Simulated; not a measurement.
Species: the promethium ion Pm46+. Configuration: [Ne] 3s2 3p1 4f2 (not the ground configuration). Calculated with a radial shooting solver on a logarithmic mesh with Libxc functionals: Dirac Kohn-Sham, BLYP, spin-unpolarised, spherical densities, finite nucleus; open shells are shared between the two j in proportion to 2j + 1; Fermi nuclear charge, rms radius 4.962 fm.

Unscreened Slater integrals over Kohn-Sham orbitals (cm^-1). Large and small components are both included. Empty in this configuration: 3d3/2.

| integral | value |
|---|---|
| F0(4f7/2,4f7/2) | 539710 |
| F2(4f7/2,4f7/2) | 299780 |
| F4(4f7/2,4f7/2) | 199550 |
| F6(4f7/2,4f7/2) | 147380 |
| F0(4f7/2,4f5/2) | 541000 |
| F2(4f7/2,4f5/2) | 300200 |
| F4(4f7/2,4f5/2) | 199760 |
| G2(4f7/2,4f5/2) | 298070 |
| G4(4f7/2,4f5/2) | 198390 |
| G6(4f7/2,4f5/2) | 146510 |
| F0(4f7/2,3p3/2) | 629520 |
| F2(4f7/2,3p3/2) | 289250 |
| G2(4f7/2,3p3/2) | 244870 |
| G4(4f7/2,3p3/2) | 166160 |
| F0(4f7/2,3p1/2) | 634710 |
| G4(4f7/2,3p1/2) | 157150 |
| F0(4f7/2,3d3/2) | 646440 |
| F2(4f7/2,3d3/2) | 256010 |
| G3(4f7/2,3d3/2) | 153380 |
| G5(4f7/2,3d3/2) | 107360 |
| F0(4f5/2,4f5/2) | 542310 |
| F2(4f5/2,4f5/2) | 300650 |
| F4(4f5/2,4f5/2) | 199990 |
| F0(4f5/2,3p3/2) | 632110 |
| F2(4f5/2,3p3/2) | 291280 |
| G2(4f5/2,3p3/2) | 245620 |
| G4(4f5/2,3p3/2) | 166580 |
| F0(4f5/2,3p1/2) | 637420 |
| G2(4f5/2,3p1/2) | 235390 |
| F0(4f5/2,3d3/2) | 649480 |
| F2(4f5/2,3d3/2) | 258530 |
| G1(4f5/2,3d3/2) | 258680 |
| G3(4f5/2,3d3/2) | 156190 |
| F0(3p3/2,3p3/2) | 852510 |
| F2(3p3/2,3p3/2) | 425740 |
| F0(3p3/2,3p1/2) | 870040 |
| G2(3p3/2,3p1/2) | 427940 |
| F0(3p3/2,3d3/2) | 904390 |
| F2(3p3/2,3d3/2) | 427610 |
| G1(3p3/2,3d3/2) | 431910 |
| G3(3p3/2,3d3/2) | 294490 |
| F0(3p1/2,3p1/2) | 889250 |
| F0(3p1/2,3d3/2) | 926870 |
| G1(3p1/2,3d3/2) | 472230 |
| F0(3d3/2,3d3/2) | 994920 |
| F2(3d3/2,3d3/2) | 515390 |

Time and hardware: the run behind this took 0.12 s of wall time on one thread (processor not recorded).
